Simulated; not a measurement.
An input meant for Cu(CO)(CN) (CuC₂NO) (charge 0, singlet; atoms displaced at random, 0.15 Å in each coordinate).

```yaml
crystal:
  periodic: [false, false, false]
  atoms:
    - {symbol: Cu, position_ang: [0.122002, 0.095292, -0.065510]}
    - {symbol: C, position_ang: [0.125009, 0.009364, 2.079150]}
    - {symbol: O, position_ang: [0.014333, 0.089623, 2.868321]}
    - {symbol: C, position_ang: [0.123151, -0.131973, -2.135212]}
    - {symbol: N, position_ang: [0.095409, 0.212494, -2.720510]}
basis:
  gaussian: {orbitals: def2-mTZVPP}
magnetization: {spin_polarized: true, initial_magnetization: 8}
hamiltonian: {xc: {name: HF}}
scf: {lower_state_search: off}
output: {forces: true}
```

```sh
$ dft run in.yaml --threads 4 --pin off --events-out ev --progress --plain --max-ram 3916MiB
```

It prints (some lines left out):

```
Functional definition: HF
  name "HF"
  cite "Fock, Z. Phys. 61, 126 (1930) doi:10.1007/BF01340294"
  parent pbe
  exchange = exact_x
  correlation = 0
these checks for a lower state are left out or cut short: stability, starts, cluster_reference, orbital_swaps, neighbouring_geometries, increment
1144 factors; integrals over basis functions are off by at most 5.3e-4 eV
mean field evaluation 1: about -49997.4041 eV, gradient 1.6e2 eV
mean field evaluation 2: about -49997.9334 eV, gradient 1.6e2 eV
mean field evaluation 4: about -50042.2500 eV, gradient 1.4e2 eV
mean field evaluation 8: about -50086.6072 eV, gradient 4.7e0 eV
mean field evaluation 16: about -50091.4229 eV, gradient 2.1e1 eV
mean field evaluation 32: about -50094.6406 eV, gradient 7.5e-1 eV
mean field -50094.64482812 eV, -1840.9442420637 hartree, gradient 7.8e-6 eV, S^2 20.012300; 0 other end points of the search recorded, 0 dependent functions left out
the calculation of the forces begins
reference -50094.64482812 eV, -1840.9442420637 hartree; 32, 24 occupied and 87, 95 virtual orbitals, 1144 factors
Total energy: -50094.64482812 eV, -1840.9442420637 hartree
Atom 0 at     0.122002     0.095292    -0.065510 Å, force    -0.355475    -0.499692     0.865104 eV/Å
Atom 1 at     0.125009     0.009364     2.079150 Å, force    21.474208   -13.990827  -141.932735 eV/Å
Atom 2 at     0.014333     0.089623     2.868321 Å, force   -21.083332    14.304428   144.666827 eV/Å
Atom 3 at     0.123151    -0.131973    -2.135212 Å, force    12.117169  -155.600323   262.897378 eV/Å
Atom 4 at     0.095409     0.212494    -2.720510 Å, force   -12.152570   155.786415  -266.496574 eV/Å
Dipole moment:     0.025618     0.293124    -0.996344 e Å
Checks for a lower state left out: stability, starts, cluster_reference, orbital_swaps, neighbouring_geometries, increment
```

Something in this input is off. What?

The spin is set far too high (8 unpaired electrons typed, 0 in the singlet as meant). The run converged. The result belongs to that input, not to the species as meant.

Timing: the calculation behind this (5 atoms in its input) took 7.5 s of wall time on 4 threads of AMD EPYC 7B13. The host was shared, and the program was a development build.
